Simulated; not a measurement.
H$_{9}$Si$_{4}$, doublet, geometry from GFN2-xTB; CCSD/STO-3G.

This input is right and runs as meant.

The input:
Input:
```yaml
crystal:
  periodic: [false, false, false]
  atoms:
    - {symbol: Si, position_ang: [2.95032355, 0.94205225, 0.30253823]}
    - {symbol: Si, position_ang: [0.73687788, 1.00163186, -0.24257169]}
    - {symbol: Si, position_ang: [-0.62772236, -0.82376747, 0.23287208]}
    - {symbol: Si, position_ang: [-2.87356308, -0.99439170, -0.30063536]}
    - {symbol: H, position_ang: [3.34320722, 0.87858470, 1.71566029]}
    - {symbol: H, position_ang: [3.82532455, -0.03696216, -0.35423969]}
    - {symbol: H, position_ang: [0.17885572, 2.20941009, 0.39729697]}
    - {symbol: H, position_ang: [0.66741994, 1.30123041, -1.68662863]}
    - {symbol: H, position_ang: [0.08146025, -1.98171158, -0.34930184]}
    - {symbol: H, position_ang: [-0.46877155, -1.04603631, 1.68446156]}
    - {symbol: H, position_ang: [-3.47616336, -2.26394983, 0.11935286]}
    - {symbol: H, position_ang: [-3.66160204, 0.06962649, 0.32898730]}
    - {symbol: H, position_ang: [-3.09255460, -0.88754126, -1.74643460]}
basis:
  gaussian:
    orbitals: STO-3G
magnetization: {spin_polarized: true, initial_magnetization: 1}
correlation: {method: ccsd}
```

It converges to -1147.84497 Eh.

Edit:
```diff
 correlation: {method: ccsd}
+kpoints:
+  mp_grid: {grid: [1, 1, 1]}
```

Problem. What happens when this is run?

Solution. A plane-wave key was typed in a Gaussian-basis run. The program stops before any SCF cycle: `Error: invalid value for 'basis.gaussian': such a run doesn't read kpoints; remove what it names`.

Edit:
```diff
 correlation: {method: ccsd}
+total_charge: 0.5
```

Problem. What does the program do after this edit?

Solution. The charge isn't a whole number. The program stops before any SCF cycle: `Error: invalid value for 'total_charge': a molecule in open space takes a whole number`.

Edit:
```diff
     orbitals: STO-3G
+total_charge: 1
 magnetization: {spin_polarized: true, initial_magnetization: 1}
```

Problem. What does the program do after this edit?

Solution. The charge was typed as 1. The program stops before any SCF cycle: `Error: a molecule whose nuclei and cores have a total charge of 65 cannot have a net charge of 1 together with 1 unpaired electrons`.

Edit:
```diff
   gaussian:
-    orbitals: STO-3G
+  orbitals: STO-3G
 magnetization: {spin_polarized: true, initial_magnetization: 1}
```

Problem. What happens when this is run?

Solution. The block under gaussian lost its indent. The program stops before any SCF cycle: `Error: YAML parse error: error: line 18 column 11: 'gaussian:' is empty; name the basis at 'orbitals', or remove the key`.
